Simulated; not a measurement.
The numbers below are computed, except where a source is named.
Species: Tb4+. Configuration: [Xe] 4f7 (the NIST ground configuration). Level of theory: Dirac Kohn-Sham, LDA (Slater exchange, VWN5 correlation), spin-unpolarised, spherical densities, finite nucleus; open shells fill j = l - 1/2 first; Fermi nuclear charge, rms radius 5.06 fm (a radial shooting solver on a logarithmic mesh with Libxc functionals).

Unscreened Slater integrals over Kohn-Sham orbitals (hartree). Large and small components are both included.

integral            value
F0(4f7/2,4f7/2)    1.1761
F2(4f7/2,4f7/2)   0.56091
F4(4f7/2,4f7/2)   0.35222
F6(4f7/2,4f7/2)   0.25347
F0(4f7/2,4f5/2)    1.1824
F2(4f7/2,4f5/2)   0.56405
F4(4f7/2,4f5/2)   0.35422
G2(4f7/2,4f5/2)   0.56270
G4(4f7/2,4f5/2)   0.35341
G6(4f7/2,4f5/2)   0.25435
F0(4f7/2,5p3/2)   0.73489
F2(4f7/2,5p3/2)   0.25139
G2(4f7/2,5p3/2)   0.12274
G4(4f7/2,5p3/2)  0.097057
F0(4f7/2,5p1/2)   0.76889
G4(4f7/2,5p1/2)   0.11133
F0(4f5/2,4f5/2)    1.1889
F2(4f5/2,4f5/2)   0.56729
F4(4f5/2,4f5/2)   0.35630
F0(4f5/2,5p3/2)   0.73636
F2(4f5/2,5p3/2)   0.24966
G2(4f5/2,5p3/2)   0.12023
G4(4f5/2,5p3/2)  0.095368
F0(4f5/2,5p1/2)   0.77056
G2(4f5/2,5p1/2)   0.14021
F0(5p3/2,5p3/2)   0.61078
F2(5p3/2,5p3/2)   0.33106
F0(5p3/2,5p1/2)   0.62710
G2(5p3/2,5p1/2)   0.33610
F0(5p1/2,5p1/2)   0.64537

The calculation behind this took 0.18 s on one thread (processor not recorded).
